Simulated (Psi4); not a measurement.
C$_{7}$H$_{8}$CuN, charge +1, doublet (typed; the unrestricted solution is spin-contaminated), at the geometry of the source list (the multiplicity is a formal guess), with bond 15-12 at 1.3 times its length; HF/STO-3G (Psi4).

The Psi4 input:
```
memory 2 GB

molecule {
1 2
  Cu   -0.15700000   -0.05940000   -0.22970000
  C    -2.08770000   -0.64720000   -0.99490000
  C    -1.12710000   -1.60180000   -1.39060000
  C    -0.17370000   -0.95050000   -2.20060000
  C    -0.54490000    0.40630000   -2.30600000
  C    -1.72780000    0.59380000   -1.56120000
  H    -2.98270000   -0.84810000   -0.42900000
  H    -1.16110000   -2.65790000   -1.17820000
  H     0.64870000   -1.42200000   -2.71350000
  H    -0.05480000    1.14980000   -2.91310000
  H    -2.29980000    1.50530000   -1.50130000
  C     2.20380000    0.85620000    3.28850000
  N     1.44550000    0.56290000    2.16050000
  C     0.81160000    0.31330000    1.21620000
  H     2.10890000    2.24252000    3.57593000
  H     3.24720000    0.59390000    3.10520000
  H     1.82920000    0.28290000    4.13840000
}

set basis sto-3g
set reference uhf
set puream true

energy('scf')
print_variables()
```

What the program printed (banner, timings and long lists left out):

```
   => Loading Basis Set <=

    Name: STO-3G
    Role: ORBITAL
    Keyword: BASIS

         ---------------------------------------------------------
                                   SCF
               by Justin Turney, Rob Parrish, Andy Simmonett
                          and Daniel G. A. Smith
                              UHF Reference
         ---------------------------------------------------------

  ==> Geometry <==

    Molecular point group: c1
    Full point group: C1

    Geometry (in Angstrom), charge = 1, multiplicity = 2:

       Center              X                  Y                   Z               Mass
    ------------   -----------------  -----------------  -----------------  -----------------
         CU          -0.038404656944    -0.015839938246    -0.055235080763    62.929597720000
         C           -1.969104656944    -0.603639938246    -0.820435080763    12.000000000000
         C           -1.008504656944    -1.558239938246    -1.216135080763    12.000000000000
         C           -0.055104656944    -0.906939938246    -2.026135080763    12.000000000000
         C           -0.426304656944     0.449860061754    -2.131535080763    12.000000000000
         C           -1.609204656944     0.637360061754    -1.386735080763    12.000000000000
         H           -2.864104656944    -0.804539938246    -0.254535080763     1.007825032230
         H           -1.042504656944    -2.614339938246    -1.003735080763     1.007825032230
         H            0.767295343056    -1.378439938246    -2.539035080763     1.007825032230
         H            0.063795343056     1.193360061754    -2.738635080763     1.007825032230
         H           -2.181204656944     1.548860061754    -1.326835080763     1.007825032230
         C            2.322395343056     0.899760061754     3.462964919237    12.000000000000
         N            1.564095343056     0.606460061754     2.334964919237    14.003074004430
         C            0.930195343056     0.356860061754     1.390664919237    12.000000000000
         H            2.227495343056     2.286080061754     3.750394919237     1.007825032230
         H            3.365795343056     0.637460061754     3.279664919237     1.007825032230
         H            1.947795343056     0.326460061754     4.312864919237     1.007825032230

  Running in c1 symmetry.

  Rotational constants: A =      0.14481  B =      0.02338  C =      0.02335 [cm^-1]
[...]
   @DF-UHF iter  54: -1940.30673816901617   -2.39900e-08   1.00030e-06 DIIS
   @DF-UHF iter  55: -1940.30673818206787   -1.30517e-08   8.70061e-07 DIIS
  Energy and wave function converged.

  ==> Post-Iterations <==

   @Spin Contamination Metric:   3.262405292E-01
   @S^2 Expected:                7.500000000E-01
   @S^2 Observed:                1.076240529E+00
   @S   Expected:                5.000000000E-01
   @S   Observed:                5.000000000E-01

    Orbital Energies [Eh]
    ---------------------

    Alpha Occupied:

[...]
      43A     -0.376721

    Alpha Virtual:

[...]
    Beta Occupied:

[...]
    Beta Virtual:

[...]
    Final Occupation by Irrep:
              A
    DOCC [    42 ]
    SOCC [     1 ]
    NA   [    43 ]
    NB   [    42 ]

  @DF-UHF Final Energy: -1940.30673818206787

   => Energetics <=

    Nuclear Repulsion Energy =            648.1084931914089111
    One-Electron Energy =               -3964.2804387847959333
    Two-Electron Energy =                1375.8652074113192612
    Total Energy =                      -1940.3067381820678747

  UHF NO Occupations:
  HONO-2 :   41  A 1.9818442
  HONO-1 :   42  A 1.8659891
  HONO-0 :   43  A 1.0000000
  LUNO+0 :   44  A 0.1340109
  LUNO+1 :   45  A 0.0181558
  LUNO+2 :   46  A 0.0084788
  LUNO+3 :   47  A 0.0083635

Computation Completed

Properties will be evaluated at   0.000000,   0.000000,   0.000000 [a0]

Properties computed using the SCF density matrix

 Multipole Moments:

 ------------------------------------------------------------------------------------
     Multipole            Electronic (a.u.)      Nuclear  (a.u.)        Total (a.u.)
 ------------------------------------------------------------------------------------

 L = 1.  Multiply by 2.5417464519 to convert [e a0] to [Debye]
 Dipole X            :         -1.6829079            2.3158584            0.6329505
 Dipole Y            :         -0.8848236            1.1922005            0.3073768
 Dipole Z            :         -2.5591269            3.5130255            0.9538987
 Magnitude           :                                                    1.1853394

 ------------------------------------------------------------------------------------

  Variable Map:
  ----------------------------------------------------------------------------
[...]
  Array Variable Map:
  ----------------------------------------------------------------------------
[...]
[...]
```
